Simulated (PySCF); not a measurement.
## Does the structure fit the spectrum?

A compound C6H9NSi2 gives the data below (simulated from a calculation) and was assigned the structure `C=CC[SiH2]C#C[SiH2]C#N`.

¹³C{¹H} NMR (computed): δ 128.8 (C), 107.1 (CH), 83.2 (C), 22.0 (CH), 17.8 (CH2, 2C).

¹H NMR (300 MHz, computed): δ 5.02 (m, 1H), 4.41 (m, 2H), 3.37 (m, 1H), 2.12 (m, 2H), 2.05 (t, 1H), 1.91 (m, 2H).

- shieldings: GIAO PBE0/pcSseg-1
- GFN2-xTB geometry
- code: PySCF 2.14
- one computed conformer, gas phase, non-relativistic, rapidly exchanging positions averaged

Scale: TMS for ¹H, ¹³C (reference shieldings calculated alike).

Question: Compare with the shifts computed for the proposed structure, pairing carbons in order of shift.

Answer: Atom-mapped SMILES (the numbers label the heavy atoms): `[CH2:1]=[CH:2][CH2:3][SiH2:4][C:5]#[C:6][SiH2:7][C:8]#[N:9]`. Hydrogens are named by the atom that carries them.

| atom | computed for proposal | given list | difference |
| --- | --- | --- | --- |
| C2 | 142.8 | 128.8 | +14.0 |
| C5 | 123.2 | 107.1 | +16.1 |
| C8 | 121.6 | 83.2 | +38.4 |
| C1 | 121.4 | 22.0 | +99.4 |
| C6 | 108.2 | 17.8 | +90.4 |
| C3 | 24.4 | 17.8 | +6.6 |

The rms difference is 57.8 ppm and the largest +99.4 ppm at C1 (terminal =CH2 carbon). The proposal also would give 6 carbon signals, not 5. The carbon types in order of shift don't match either: CH, C, C, CH2, C, CH2 for the proposal against C, CH, C, CH, CH2, CH2 in the data. The proposal doesn't fit.

Question: Which isomer fits?

Answer: SMILES C#C[SiH2][Si@H]1C[C@H](C#N)C1.

Carbon types of the structure: 2 × C, 2 × CH, 2 × CH2, leaving 3 H on heteroatoms. δC 128.8: nitrile carbon; C≡N carbons fall here, among the sp2 signals but without a proton. δC 107.1: terminal alkyne carbon. δC 83.2: alkyne carbon; sp carbons lie upfield of alkene carbons because the cylindrical π system leaves one tensor component strongly shielded. δC 22.0: sp3 CH α to a nitrile; a saturated carbon with 3 carbon neighbours and no heteroatom attached.

The data come from this structure; uniqueness wasn't tested.

Shifts are as computed. Against solution values, carbons near 30 ppm lie about +3 ppm off and those near 130 ppm about +5 ppm. Of 1211 compounds with measured shifts, 218 miss one by over three times the rms of a fit or turn the order of signals round; such compounds aren't used in these exercises. No couplings were computed; multiplicities are counted from neighbouring protons, with m where these are inequivalent, close in shift, in a saturated or five-membered ring or joined by F or P, and br s for small geminal =CH2 splittings.

Time and hardware: of two timed runs behind this (PBE0/pcSseg-1 NMR shielding; inputs of 18 atoms), the shorter needed 28 s of wall time and the longer 68 s, on one thread of Arm Neoverse N1 (where recorded). Some hosts were shared with other jobs.
